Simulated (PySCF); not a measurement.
Input for PySCF:
```python
from pyscf import gto, scf, dft

mol = gto.Mole()
mol.atom = '''
    N     0.04091781   -0.01551910   -0.60741166
    O    -0.00148010   -0.02842755    0.60569667
'''
mol.basis = 'cc-pvdz'
mol.spin = 1
mol.verbose = 4
mol.build()

mf = dft.UKS(mol)
mf.xc = 'b3lyp'
mf.kernel()
g = mf.nuc_grad_method()
grad = g.kernel()
```

Task: What does this run give for the dipole moment, number of basis functions, nuclear repulsion energy, total energy, HOMO energy, <S^2>?

Result: 
```yaml
dipole_moment: 0.07 D
number_of_basis_functions: 28
nuclear_repulsion_energy: 24.4118 Eh
total_energy: -129.8947 Eh
HOMO energy: -6.31 eV
"<S^2>": 0.753
```

These values belong to the state on which the SCF converged, which isn't shown to be the lowest.
